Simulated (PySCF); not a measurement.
H₂BN, charge +1, doublet, geometry from GFN2-xTB (a state made from the parent by changing its charge; the spin is typed, not shown lowest).

PySCF was given this input:
```python
from pyscf import gto, scf, cc

mol = gto.Mole()
mol.atom = '''
    B     0.69541291   -0.01491515    0.14279803
    N    -0.54762335   -0.00554107   -0.02815933
    H     1.84396603    0.06106689   -0.11197348
    H    -1.48766710    0.05229634   -0.40490136
'''
mol.basis = 'sto-3g'
mol.charge = 1
mol.spin = 1
mol.verbose = 4
mol.build()

mf = scf.UHF(mol)
mf.kernel()

mycc = cc.CCSD(mf, frozen=2)
mycc.kernel()
et = mycc.ccsd_t()
print('E(CCSD(T)) = %.10f' % (mycc.e_tot + et))
```

Task: What does this run give for the SCF-reference Mulliken (on the basis functions themselves) charges in atom order, nuclear repulsion energy, SCF-reference HOMO energy, number of basis functions, MP2 correlation energy?

Result: 
| Quantity | Result |
|---|---|
| SCF-reference Mulliken (on the basis functions themselves) charges in atom order | B1 0.70, N2 -0.22, H3 0.13, H4 0.38 |
| nuclear repulsion energy | 23.5372 Eh |
| SCF-reference HOMO energy | -20.34 eV |
| number of basis functions | 12 |
| MP2 correlation energy | -0.0724 Eh |

These values belong to the state on which the SCF converged, which isn't shown to be the lowest.
